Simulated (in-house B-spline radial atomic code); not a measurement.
Orbital energies and mean radii along the 24-electron series, configuration [Ar] 3d6. The effective charge is n√(-2ε), a non-relativistic measure. Computed with a B-spline radial code for spherical atoms: Dirac-Hartree-Fock, average of the configuration, finite nuclei.

```tsv
ion	Z	energy of 2p1/2 (Eh)	mean radius of 2p1/2 (bohr)	energy of 2p3/2 (Eh)	mean radius of 2p3/2 (bohr)	energy of 3p3/2 (Eh)	mean radius of 3p3/2 (bohr)	effective charge of 2p1/2
Rn62+	86	-798.13	0.050816	-695.9	0.060051	-270.84	0.16188	79.907
Fr63+	87	?	?	?	?	?	?	?
Ra64+	88	?	?	?	?	?	?	?
Ac65+	89	-874.94	0.048131	-754.16	0.057755	-295.57	0.15519	83.663
Th66+	90	-901.71	0.047268	-774.13	0.057025	-304.06	0.15307	84.933
Pa67+	91	?	?	?	?	?	?	?
U68+	92	-957.11	0.045586	-814.89	0.055612	-321.44	0.14898	87.503
Np69+	93	-985.77	0.044766	-835.68	0.054929	-330.32	0.14701	88.804
Pu70+	94	-1015.09	0.043959	-856.75	0.054261	-339.34	0.14508	90.115
Am71+	95	-1045.09	0.043165	-878.1	0.053607	-348.48	0.1432	91.437
Cm72+	96	-1075.81	0.042382	-899.72	0.052967	-357.75	0.14136	92.771
```

**Question.** Fill in the row of Fr63+.

**Answer.** energy of 2p1/2 (Eh): -823.17; mean radius of 2p1/2 (bohr): 0.049904; energy of 2p3/2 (Eh): -715.05; mean radius of 2p3/2 (bohr): 0.059268; energy of 3p3/2 (Eh): -278.96; mean radius of 3p3/2 (bohr): 0.1596; effective charge of 2p1/2: 81.15.

**Question.** Fill in the row of Ra64+.

**Answer.** energy of 2p1/2 (Eh): -848.76; mean radius of 2p1/2 (bohr): 0.04901; energy of 2p3/2 (Eh): -734.47; mean radius of 2p3/2 (bohr): 0.058502; energy of 3p3/2 (Eh): -287.2; mean radius of 3p3/2 (bohr): 0.15737; effective charge of 2p1/2: 82.402.

**Question.** Fill in the row of Pa67+.

**Answer.** energy of 2p1/2 (Eh): -929.1; mean radius of 2p1/2 (bohr): 0.04642; energy of 2p3/2 (Eh): -794.37; mean radius of 2p3/2 (bohr): 0.056311; energy of 3p3/2 (Eh): -312.69; mean radius of 3p3/2 (bohr): 0.151; effective charge of 2p1/2: 86.214.

**Question.** How does the screening of 2p1/2 change?

**Answer.** Z less the effective charge goes from 6.09 at Z = 86 to 3.23 at Z = 96; as the effective charge is taken from the energy by the non-relativistic formula, relativistic binding enters this too.

Cost: 11 timed runs behind this needed 0.45 to 0.97 s of wall time each (median 0.59 s), on one thread (processor not recorded).
